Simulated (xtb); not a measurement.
xtb input (GFN1-xTB):

```bash
xtb mol.xyz --gfn 1 --opt tight --chrg 0 --uhf 0
```
mol.xyz:
```
21

C      0.22312610     1.67883596     0.28187354
C     -1.01109993     0.93833709     0.80789010
C     -1.60903734    -0.04740754    -0.20369174
C     -0.98750735    -1.45149623    -0.22771263
C      0.53506506    -1.53117991    -0.04395913
C      1.35613795    -0.43117996    -0.72832663
C      1.49191391     0.84203046     0.11360328
H      0.45186950     2.51362687     0.95111852
H     -0.03904568     2.12769217    -0.68305059
H     -0.77422152     0.42540313     1.74636804
H     -1.76939934     1.68562010     1.05624400
H     -2.68009059    -0.15879066    -0.01594714
H     -1.53057047     0.40295646    -1.19799737
H     -1.45320632    -2.06212155     0.55151437
H     -1.25838172    -1.92352962    -1.17678854
H      0.77471422    -1.51395831     1.02370194
H      0.86460934    -2.50971018    -0.40269077
H      0.93214861    -0.19327262    -1.70995111
H      2.36173796    -0.81496605    -0.91965465
H      1.86304460     0.55332845     1.10365261
H      2.26520097     1.48008270    -0.32458013
```

End of the output:

```
     3   6 C       13   1 H                                       1.0953973
     4   6 C       14   1 H                                       1.0952801
     4   6 C       15   1 H                                       1.0952801
Note: The following floating-point exceptions are signalling: IEEE_DENORMAL
normal termination of xtb
     5   6 C       16   1 H                                       1.0953973
     5   6 C       17   1 H                                       1.0951198
     6   6 C       18   1 H                                       1.0946923 (min)
     6   6 C       19   1 H                                       1.0952278
     7   6 C       20   1 H                                       1.0958561
     7   6 C       21   1 H                                       1.0953985

 * 2 distinct bonds (by element types)

   Z      Z             #   av. dist./Å        max./Å        min./Å
   1 H    6 C          14     1.0952817     1.0958561     1.0946923
   6 C    6 C           7     1.5337326     1.5348431     1.5309307

optimized geometry written to: xtbopt.xyz

           -------------------------------------------------
          | TOTAL ENERGY              -22.379598395223 Eh   |
          | GRADIENT NORM               0.000096242157 Eh/α |
          | HOMO-LUMO GAP               8.882184795722 eV   |
           -------------------------------------------------

------------------------------------------------------------------------
------------------------------------------------------------------------
 total:
 SCF:
 ANC optimizer:
```
